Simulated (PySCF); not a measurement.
**Radial density of Fm (fermium, neutral)**

r2SCAN, [Rn] 5f12 7s1 7p1, one real determinant (an excited configuration). Computed with PySCF 2.14 in cc-pVDZ-X2C, with the spin-free X2C one-electron Hamiltonian (Gaussian nucleus).

```csv
r (bohr),4πr²ρ (e/bohr),4πr²(ρα − ρβ)
0.0111,137.5,0.0013
0.0187,136.9,0.0036
0.0314,196.1,0.0070
0.0529,171.7,0.0054
0.0889,184.6,0.0913
0.150,147.2,0.4262
0.252,147.3,0.4799
0.423,62.42,0.1539
0.712,46.24,2.0167
1.20,18.75,1.5076
2.01,4.546,0.3076
3.39,0.7208,0.5110
5.70,0.2798,0.2784
9.59,0.02536,0.0253
```

Densities and radii are taken from the X2C orbitals without a picture-change correction, which distorts them close to the nucleus.

⟨L²⟩ = 26.05 against 42 for a pure I term, so this real determinant mixes terms. Spin-orbit coupling, absent here, splits the open shell strongly.
